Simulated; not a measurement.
The francium ion Fr+, configuration [Xe] 4f14 5d10 6s1 6p6 7s1 (not the ground configuration). Calculated with a radial shooting solver on a logarithmic mesh with Libxc functionals: Dirac Kohn-Sham, SOGGA, spin-unpolarised, spherical densities, point nucleus.

Unscreened Slater integrals over Kohn-Sham orbitals (cm^-1). Large and small components are both included.

F0(7s1/2,7s1/2): 45057
F0(7s1/2,6p3/2): 54590
G1(7s1/2,6p3/2): 6794.1
F0(7s1/2,6p1/2): 55454
G1(7s1/2,6p1/2): 4389.8
F0(7s1/2,6s1/2): 56301
G0(7s1/2,6s1/2): 2515.6
F0(6p3/2,6p3/2): 88776
F2(6p3/2,6p3/2): 48461
F0(6p3/2,6p1/2): 93672
G2(6p3/2,6p1/2): 49013
F0(6p3/2,6s1/2): 98430
G1(6p3/2,6s1/2): 58484
F0(6p1/2,6p1/2): 99850
F0(6p1/2,6s1/2): 106050
G1(6p1/2,6s1/2): 71994
F0(6s1/2,6s1/2): 113950

Timing: the run behind this took 0.23 s of wall time on one thread (processor not recorded).
